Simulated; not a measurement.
The gradient vanishes at this geometry of [MnH4]− (point group D4h).

```xyz
5

Mn    -0.0002     0.0002     0.0002
H      0.4644     0.8125     1.3957
H      1.4579    -0.8344     0.0008
H     -1.4592     0.8333    -0.0007
H     -0.4629    -0.8116    -1.3960
```
Charge -1, spin multiplicity 5.

**Question.** Minimum or saddle, according to r2SCANh/def2-TZVPD, unrestricted as run?

**Answer.** Minimum. Vibrational wavenumbers (cm⁻¹): 329, 413, 413, 498, 753, 1475 (the lowest ones). No other multiplicity that converged ends lower. <S²> is 6.11 against 6.00 for a pure state.
